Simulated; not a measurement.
`[OH][Ga]([Br])[Br]` + `CB(O)C=O` → `[CH3][Ga]([Br])[Br]` + `O=CB(O)O`  (redistribution)

Isolated molecules relaxed with PBE0-D4/def2-TZVP; ΔE leaves out vibrations. CCSD(T)/CBS adds triple-zeta CCSD(T) − MP2 to the extrapolated MP2 energy (def2 sets, frozen cores). Functionals use def2-TZVPP. B3LYP here is the variant with VWN-RPA as its local correlation; programs differ in this. For Br, Ga outer-core shells are correlated without core-valence functions, which leaves a few kJ/mol of doubt a bond. Scalar relativity is left out up to krypton. Each species was taken in one conformer, which may not be the lowest.

Problem. Is it downhill or uphill in electronic energy at CCSD(T)/CBS, and by how much? (Best estimate.)

Solution. The program gave: Downhill: ΔE = -78.8 kJ/mol.

Problem. What do these levels give: revPBE-D4, B97M-V, PBE0-D4, r2SCANh-D4, r2SCAN0-D4, ωB97X-V, r2SCAN, B3LYP, LC-ωPBE, HF/def2-SVP, CCSD(T)/def2-TZVPP, CCSD/CBS(def2)? (Estimate.)

Solution. Computed: revPBE-D4 -74.7, B97M-V -74.9, PBE0-D4 -80.5, r2SCANh-D4 -78.7, r2SCAN0-D4 -80.9, ωB97X-V -75.3, r2SCAN -77.1, B3LYP -79.9, LC-ωPBE -76.5, HF/def2-SVP -90.4, CCSD(T)/def2-TZVPP -75.6, CCSD/CBS(def2) -80.3 kJ/mol.

Largest T1 diagnostic among the species: 0.015.

From BLYP to BHLYP (50 % exact exchange), in def2-TZVPP and without D4, ΔE moves by −5.3 kJ/mol. Leaving LDA and LC-ωPBE aside and taking each functional with its dispersion term where it has one, the values, not all of them listed here, spread over 8.4 kJ/mol, from BHLYP-D4 to revPBE-D4. LDA lies −5.5 kJ/mol from PBE without D4.

Wall-clock times of runs on species here (5 to 10 atoms): revPBE-D4/def2-TZVPP single point (4 runs), 1.2 to 2.3 s each; BHLYP-D4/def2-TZVPP single point (4 runs), 1.6 to 5.5 s each; wB97X-V/def2-TZVPP single point (4 runs), 3.9 to 9.5 s each; CCSD(T)/def2-TZVPP single point (4 runs), 31 s to 2.8 min each. They ran on 2 to 4 threads of Arm Neoverse V2 or Intel Xeon 6975P-C (where recorded). Some hosts were shared with other jobs. The program was a development build.
